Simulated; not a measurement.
**Counterpoise correction, worked out**

The pair of Cl⁻ (SMILES [Cl-], atom 1) and C2H3N (SMILES CC#N, atoms 2–7), both closed shells, in one local arrangement (a lower one may exist), relaxed at PBE0-D4/def2-TZVPD:

```
7
angstrom
Cl -0.2773 -0.3097 -3.0852
C -0.1826 -0.2552 0.2300
C 0.5146 0.6802 1.0811
N 1.0672 1.4214 1.7690
H 0.1808 -1.2673 0.4178
H -1.2530 -0.2203 0.4416
H -0.0497 -0.0487 -0.8543
```

Computed with an electronic-structure code (basis: def2-TZVPPD); correlated methods freeze the cores.

CCSD(T) total energies in eV:

| system | geometry | basis functions | energy |
| --- | --- | --- | --- |
| pair | pair | all | -16118.63089 |
| Cl⁻ | as in the pair | all (partner as ghosts) | -12511.65101 |
| C2H3N | as in the pair | all (partner as ghosts) | -3606.38876 |
| Cl⁻ | as in the pair | its own | -12511.60949 |
| C2H3N | as in the pair | its own | -3606.38534 |
| Cl⁻ | free (PBE0-D4 minimum) | its own | -12511.60949 |
| C2H3N | free (PBE0-D4 minimum) | its own | -3606.40069 |

Q: Work out the interaction energy with and without the counterpoise correction, the superposition error, and the binding energy from the relaxed fragments.

A: Without correction: -16118.63089 − (-12511.60949) − (-3606.38534) = -0.63606 eV.
With correction (each fragment in the whole basis): -16118.63089 − (-12511.65101) − (-3606.38876) = -0.59112 eV = -13.63 kcal/mol.
The superposition error is the difference, 0.04494 eV, 7 % of the uncorrected value: each fragment borrows its partner's functions.
Deformation from the free shapes: 0.00000 eV for Cl⁻ and 0.01535 eV for C2H3N.
Binding energy from relaxed fragments: -0.59112 + 0.00000 + 0.01535 = -0.57577 eV = -13.28 kcal/mol (electronic, without zero-point energy; negative means bound). For comparison, the corrected interaction energy by CCSD(T) at an estimated basis limit (MP2 extrapolated from triple and quadruple zeta, plus CCSD(T) − MP2 in triple zeta) is -0.625 eV; triple zeta with the correction binds less.

T1 diagnostic: at most 0.013.

For scale, one of the runs: CCSD(T)/def2-TZVPPD, 213 basis functions, launched by `dft run in.yaml --threads 4 --pin off --events-out ev --progress --plain --max-ram 9574MiB`. The run took 19 s on 4 CPU threads of an Arm Neoverse V2 (shared host), with 1.9 GiB of host memory at its peak.
